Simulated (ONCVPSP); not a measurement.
# Pseudopotential generation for Cr (Z = 24): ONCV, PBE, scalar-relativistic.

Input for ONCVPSP 4.0.1:

```
# ATOM AND REFERENCE CONFIGURATION
# atsym  z   nc   nv     iexc    psfile
  Cr 24.00    3    4        4      upf
#
#   n    l    f
    1    0    2.00
    2    0    2.00
    2    1    6.00
    3    0    2.00
    3    1    6.00
    3    2    5.00
    4    0    1.00
#
# PSEUDOPOTENTIAL AND OPTIMIZATION
# lmax
    2
#
#   l,   rc,      ep,       ncon, nbas, qcut
    0    1.25    0.00    3    7    8.40
    1    1.20    0.00    3    7   13.80
    2    1.05    0.00    3    6    7.60
#
# LOCAL POTENTIAL
# lloc, lpopt,  rc(5),   dvloc0
    4    5    1.05    0.00
#
# VANDERBILT-KLEINMAN-BYLANDER PROJECTORs
# l, nproj, debl
    0    2    3.70
    1    1    2.30
    2    2    0.90
#
# MODEL CORE CHARGE
# icmod, fcfact, rcfact
    2    0.50    0.95
#
# LOG DERIVATIVE ANALYSIS
# epsh1, epsh2, depsh
   -4.00    5.00    0.02
#
# OUTPUT GRID
# rlmax, drl
    6.00    0.01
#
# TEST CONFIGURATIONS
# ncnf
    4
# nvcnf
#   n    l    f
    4
    3    0    2.00
    3    1    6.00
    3    2    5.00
    4    0    0.00
#
    4
    3    0    2.00
    3    1    6.00
    3    2    4.00
    4    0    0.00
#
    4
    3    0    2.00
    3    1    6.00
    3    2    3.00
    4    0    0.00
#
    4
    3    0    1.00
    3    1    6.00
    3    2    5.00
    4    0    1.00
#
```

Command:

```bash
oncvpsp.x < Cr.dat > Cr.out
```

Output (shortened: citation, most of the input echo, consistency checks and plot data are left out):

```
ONCVPSP  (Optimized Norm-Conservinng Vanderbilt PSeudopotential)
scalar-relativistic version 4.0.1

#   n    l    f        energy (Ha)
    1    0    2.00    -2.1612152E+02
    2    0    2.00    -2.4517176E+01
    2    1    6.00    -2.0605301E+01
    3    0    2.00    -2.7191384E+00
    3    1    6.00    -1.6700090E+00
    3    2    5.00    -1.0706025E-01
    4    0    1.00    -1.4726729E-01

Reference configufation results
  iterations    45
  all-electron total energy (Ha)   -1.05052795D+03

Begin loop to  construct optimized pseudo wave functions
and semi-local pseudopoentials for all angular momenta

Calculating optimized projector #   1

 for l=   0

    Fraction of norm inside rc  0.856855
    Optimizing pswf for qcut=   8.40 a_B^-1,  ecut=  35.31 Ha
    Residual kinetic energy error=  2.52D-05 Ha

    Energy error per electron        Cutoff
         Ha          eV             Ha
         0.01000     0.27211       20.06
         0.00100     0.02721       26.87
         0.00010     0.00272       31.94
         0.00001     0.00027       79.86

Calculating optimized projector #   2

 for l=   0

    Fraction of norm inside rc  0.026906
    Optimizing pswf for qcut=   8.40 a_B^-1,  ecut=  35.31 Ha
    Residual kinetic energy error=  6.04D-06 Ha

    Energy error per electron        Cutoff
         Ha          eV             Ha
         0.01000     0.27211        5.94
         0.00100     0.02721       21.79
         0.00010     0.00272       28.80
         0.00001     0.00027       34.26

Calculating optimized projector #   1

 for l=   1

    Fraction of norm inside rc  0.763112
    Optimizing pswf for qcut=  13.80 a_B^-1,  ecut=  95.28 Ha
    Residual kinetic energy error=  1.15D-08 Ha

    Energy error per electron        Cutoff
         Ha          eV             Ha
         0.01000     0.27211       19.53
         0.00100     0.02721       47.28
         0.00010     0.00272       62.18
         0.00001     0.00027       72.91

   Wellstate for l =  2  n =  4
     eigenvalue =   0.7929
     asymptotic potential =   1.2929
     half-point radius =  3.6734

Calculating optimized projector #   1

 for l=   2

    Fraction of norm inside rc  0.396268
    Optimizing pswf for qcut=   7.62 a_B^-1,  ecut=  29.00 Ha
    Residual kinetic energy error=  7.74D-02 Ha

    Energy error per electron        Cutoff
         Ha          eV             Ha
         0.01000     0.27211       98.74
         0.00100     0.02721      159.89

Calculating optimized projector #   2

 for l=   2

    Fraction of norm inside rc  0.115901
    Optimizing pswf for qcut=   7.62 a_B^-1,  ecut=  29.00 Ha
    Residual kinetic energy error=  3.52D-02 Ha

    Energy error per electron        Cutoff
         Ha          eV             Ha
         0.01000     0.27211       35.59
         0.00100     0.02721      154.05
         0.00010     0.00272      244.70

Construct Vanderbilt / Kleinmman-Bylander projectors

B matrix Hermiticity error, ll=   0
   1   2    1.8920E-04

  Orthonormal projector coefficients  1.1473E+01  1.7980E+00

B matrix Hermiticity error, ll=   2
   1   2    7.6272E-05

  Orthonormal projector coefficients -4.7044E+01 -6.3846E+00

Model core correction analysis
  based on d2Exc/dn_idn_j

d2excae - all-electron derivatives

   -4.180235D-02   -3.826241D-02   -2.366861D-02   -1.802919D-03
   -3.826274D-02   -3.623130D-02   -2.358604D-02   -2.225101D-03
   -2.366913D-02   -2.358634D-02   -2.132439D-02   -1.001994D-02
   -1.802591D-03   -2.224368D-03   -1.001582D-02   -3.307254D-02

d2excps - pseudofunction derivatives with no core correction

   -4.617628D-02   -3.936191D-02   -2.515437D-02   -2.165040D-03
   -3.936311D-02   -3.755514D-02   -2.575215D-02   -2.300969D-03
   -2.515495D-02   -2.575244D-02   -2.270657D-02   -1.004123D-02
   -2.164769D-03   -2.300235D-03   -1.003712D-02   -3.312318D-02

rms 2nd derivative error    1.567051E-03

amplitude prefactor, scale prefactor
   12.8386    1.1543

d2excps - pseudofunction derivatives with core correction

   -3.853228D-02   -3.703926D-02   -2.483984D-02   -1.663173D-03
   -3.703930D-02   -3.648409D-02   -2.567396D-02   -2.141569D-03
   -2.484013D-02   -2.567423D-02   -2.289509D-02   -1.000920D-02
   -1.662819D-03   -2.140827D-03   -1.000509D-02   -3.309081D-02

rms 2nd derivative error    1.316543E-03

Pseudoatom total energy  -86.532120

Diagnostic tests using Vanderbilt-Kleinman-Bylander pseudopotentials
  1 or more projectors used as specified by nproj input data

   l    rcore       rmatch      e in        delta e   norm test  slope test

   0   1.2561552   1.2942948  -2.7191384   0.0000377   1.0001539   1.0001743
   0   1.2561552   1.2942948  -0.1472673   0.0000039   1.0000544   1.0000519

   1   1.2046404   1.2412159  -1.6700090  -0.0000174   0.9999935   1.0000164

   2   1.0560922   1.0881575  -0.1070602  -0.0004013   0.9997041   0.9972929
   2   1.0560922   1.0881575   0.7929398  -0.0009579   1.0001517   1.0001517

 Testing for bound ghosts
   n   l    E NL Schr. Eq   E Basis Diag.   E Cutoff

   1   0       -2.719101       -2.719108    119.83
   2   0       -0.147263        0.118012    119.83

   2   1       -1.670026       -1.669558    106.62

   3   2       -0.107462       -0.054209    164.29

 Testing for highly-localized positive-energy ghosts
       l    <radius>/rc     E Basis Diag.   E Cutoff

       2        0.659976       64.977901    164.29  WARNING - GHOST(+)

Test configuration 0

   n   l     f        eae           eps        diff
   1   0  2.0000 -216.12151506
   2   0  2.0000  -24.51717551
   2   1  6.0000  -20.60530078
   3   0  2.0000   -2.71913842   -2.71910071    3.77D-05
   3   1  6.0000   -1.67000899   -1.67002638   -1.74D-05
   3   2  5.0000   -0.10706025   -0.10746153   -4.01D-04
   4   0  1.0000   -0.14726729   -0.14726338    3.91D-06

    Total energies and differences
      AE_ref= -1.05052795D+03  AE_tst= -1.05052795D+03  dif=  0.00D+00
      PS_ref= -8.65321195D+01  PS_tst= -8.65321195D+01  dif= -4.26D-14
      PSP excitation error=  4.26D-14

Test configuration 1

   n   l     f        eae           eps        diff
   1   0  2.0000 -216.38041077
   2   0  2.0000  -24.76630002
   2   1  6.0000  -20.85527375
   3   0  2.0000   -2.97610283   -2.97630196   -1.99D-04
   3   1  6.0000   -1.92842173   -1.92851429   -9.26D-05
   3   2  5.0000   -0.36288425   -0.36350789   -6.24D-04

    Total energies and differences
      AE_ref= -1.05052795D+03  AE_tst= -1.05027432D+03  dif=  2.54D-01
      PS_ref= -8.65321195D+01  PS_tst= -8.62785095D+01  dif=  2.54D-01
      PSP excitation error=  2.13D-05

Test configuration 2

   n   l     f        eae           eps        diff
   1   0  2.0000 -216.90515256
   2   0  2.0000  -25.30647823
   2   1  6.0000  -21.39391800
   3   0  2.0000   -3.49658088   -3.49752075   -9.40D-04
   3   1  6.0000   -2.44236908   -2.44322498   -8.56D-04
   3   2  4.0000   -0.83993251   -0.84085909   -9.27D-04

    Total energies and differences
      AE_ref= -1.05052795D+03  AE_tst= -1.04968441D+03  dif=  8.44D-01
      PS_ref= -8.65321195D+01  PS_tst= -8.56877127D+01  dif=  8.44D-01
      PSP excitation error= -8.61D-04

Test configuration 3

psatom: WARNING lschvkbb convergence error n,l,iter=   3   2   3
ea(ii),et,emin,emax -1.074615E-01 -1.182077E-01 -1.182077E-01 -1.182077E-01
run_config: WARNING for fully non-local PS atom, stg. 1
 WARNING no output for configuration 4

Test configuration 4

   n   l     f        eae           eps        diff
   1   0  2.0000 -216.75539299
   2   0  2.0000  -25.07032269
   2   1  6.0000  -21.16536333
   3   0  1.0000   -3.21169632   -3.22016921   -8.47D-03
   3   1  6.0000   -2.15532420   -2.15858764   -3.26D-03
   3   2  5.0000   -0.54856181   -0.54996462   -1.40D-03
   4   0  1.0000   -0.42450312   -0.42488008   -3.77D-04

    Total energies and differences
      AE_ref= -1.05052795D+03  AE_tst= -1.04757880D+03  dif=  2.95D+00
      PS_ref= -8.65321195D+01  PS_tst= -8.35784980D+01  dif=  2.95D+00
      PSP excitation error= -4.47D-03
```

The run took about 3.9 s on one core of a shared server CPU.
